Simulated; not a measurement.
The gradient vanishes at this geometry of ReCl3.

```xyz
4

Re    -0.1022     0.1732    -0.0005
Cl     2.0913    -0.3265     0.0194
Cl    -1.2204     2.1296    -0.0044
Cl    -0.7688    -1.9764    -0.0145
```
Charge 0, spin multiplicity 5.

Question: A frequency calculation with PBE0/def2-TZVP with def2 ECPs, unrestricted as run follows. What does it show?

Answer: Minimum. Modes (cm⁻¹): 46, 82, 132, 382, 395, 406. No other multiplicity that converged ends lower. At this point <S²> = 6.02. Spin–orbit coupling is left out, which matters for heavy atoms.
